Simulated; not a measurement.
Correlation energies from several functionals, in hartree. Species: Zn2+ [Ar] 3d10; Sr2+ [Kr]; Pb2+ [Hg]; Eu [Xe] 4f7 6s2. Calculated with a radial shooting solver on a logarithmic mesh with Libxc functionals: non-relativistic Kohn-Sham, PBE, spin-polarised, spherical densities, point nucleus. Every spin shell is full or empty, so the densities are truly spherical. Functionals are evaluated on that one density, not self-consistently.

functional     Zn2+     Sr2+     Pb2+       Eu
PW92        -2.5728  -3.3794  -8.4609  -6.1731
VWN5        -2.5852  -3.3946  -8.4953  -6.1993
PZ          -2.5683  -3.3775  -8.4685  -6.1664
P86         -1.5376  -2.0652  -5.5935  -3.9854
PW91        -1.4766  -1.9713  -5.3433  -3.7955
OP (B88)    -1.3342  -1.7388  -4.3140  -3.1549
r2SCAN      -1.3716  -1.8209  -5.0262  -3.5850
B95         -1.6308  -2.1996  -6.1951  -4.3433
Tao-Mo      -1.2967  -1.7379  -4.8715  -3.4254

Time and hardware: 4 timed runs behind this took 0.28 to 0.52 s of wall time each, on one thread (processor not recorded).
